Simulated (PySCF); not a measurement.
CHCl$_{2}$ (SMILES Cl[CH]Cl), doublet, geometry from GFN2-xTB.

Input for PySCF:
```python
from pyscf import gto, scf, cc

mol = gto.Mole()
mol.atom = '''
    C     0.142773   -0.008963    0.683594
    Cl   -0.047223    1.456210   -0.146080
    Cl   -0.053449   -1.451828   -0.182907
    H     0.854782   -0.020714    1.491206
'''
mol.basis = '3-21g'
mol.charge = 0
mol.spin = 1
mol.verbose = 5
mol.build()

mf = scf.UHF(mol)
mf.kernel()

mycc = cc.CCSD(mf, frozen=10)
mycc.kernel()
et = mycc.ccsd_t()
print('E(CCSD(T)) = %.10f' % (mycc.e_tot + et))
mf.analyze()
```

Estimate the SCF-reference HOMO energy that CCSD(T)/3-21G run with PySCF returns for this input.

-10.41 eV

Give the SCF-reference dipole moment at the level CCSD(T)/3-21G.

1.51 D

These values belong to the state on which the SCF converged, which isn't shown to be the lowest.
